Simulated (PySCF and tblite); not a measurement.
Values are calculated unless marked as measured or tabulated.
System: C₄H₅N₃Si, numbered as in [CH:1]#[C:2][c:3]1[n:4][nH:5][n:6][c:7]1[SiH3:8].

Level: PBE0/pcSseg-1 + D3(BJ) on B3LYP-D3(BJ)/def2-SVP stationary points, with GFN2-xTB thermal terms. Rates follow Eyring's equation with the number of equivalent paths and no tunnelling. (PySCF 2.14 with density fitting, tblite 0.8.)

Tunnelling of the moving H, left out here, will speed the real process. In real samples such hydrogens mostly exchange between molecules or through solvent, far faster than by this path.

Q: Estimate the barrier and the room-temperature rate of the shift of H on N5 from N5 to N4.

A: The electronic barrier is 55.6 kcal/mol and ΔG‡(298 K) 51.0 kcal/mol, over a C1 saddle with an imaginary mode of 1591i cm⁻¹ (GFN2-xTB). With 2 equivalent paths, k is 4.9×10⁻²⁵ s⁻¹. The end lies 3.4 kcal/mol above the start in free energy.

Cost: the calculation behind this (13 atoms in its input) took 4.5 min of wall time on one thread of Arm Neoverse V1, with a peak memory of 0.78 GiB. The host was shared with other jobs.
